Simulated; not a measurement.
Reaction (formal hydrolysis of a C–B bond): `CC(Cl)BN` + H₂O → `CC(O)Cl` + `BN`

Computed with an electronic-structure code on PBE0-D4/def2-TZVP structures; ΔE is electronic, products minus reactants. CCSD(T)/CBS is the MP2 limit (def2-TZVPP, def2-QZVPP) plus CCSD(T) − MP2 in def2-TZVPP, frozen cores. This one scheme is used for every species. DFT in def2-TZVPP. B3LYP here is the variant with VWN-RPA as its local correlation; programs differ in this. One conformer a species, not always the lowest.

```
        level  ΔE (kJ/mol)  difference from CCSD(T)/CBS
   r2SCANh-D4         55.3                        -10.8
     BHLYP-D4         56.4                         -9.7
         BLYP         44.6                        -21.5
       r2SCAN         52.4                        -13.7
         PBE0         54.7                        -11.4
        B3LYP         48.5                        -17.6
      r2SCANh         53.8                        -12.3
 MP2/def2-SVP         50.8                        -15.3
HF/def2-TZVPP         46.3                        -19.8
 HF/CBS(def2)         46.9                        -19.2
  CCSD(T)/CBS         66.1                            0
```

Largest T1 diagnostic among the species: 0.012.

Leaving LDA and LC-ωPBE aside and taking each functional with its dispersion term where it has one, the values, not all of them listed here, spread over 8.5 kJ/mol, from BLYP-D4 to PBE-QIDH. At CCSD(T), def2-SVP lies −20.0 kJ/mol from the extrapolated value and def2-TZVPP −4.8 kJ/mol. From r2SCAN to r2SCAN0 (25 % exact exchange), in def2-TZVPP and without D4, ΔE moves by +3.3 kJ/mol.

CCSD(T)/CBS has its own doubt, a few kJ/mol and more with outer-core shells, so smaller differences from it don't rank the levels.

Wall-clock times of runs on species here (3 to 12 atoms): BLYP-D4/def2-TZVPP single point (4 runs), 0.2 to 3.8 s each; CCSD(T)/def2-SVP single point (4 runs), 0.15 to 6 s each; PBE0-D4/def2-TZVP relaxation (4 runs), 0.8 to 38 s each; PBE0-D4/def2-TZVP vibrational analysis (4 runs), 0.8 s to 3.3 min each. They ran on 2 to 4 threads of Arm Neoverse N1 or Arm Neoverse V1 (where recorded). Some hosts were shared, so the times are rough. The program was a development build.
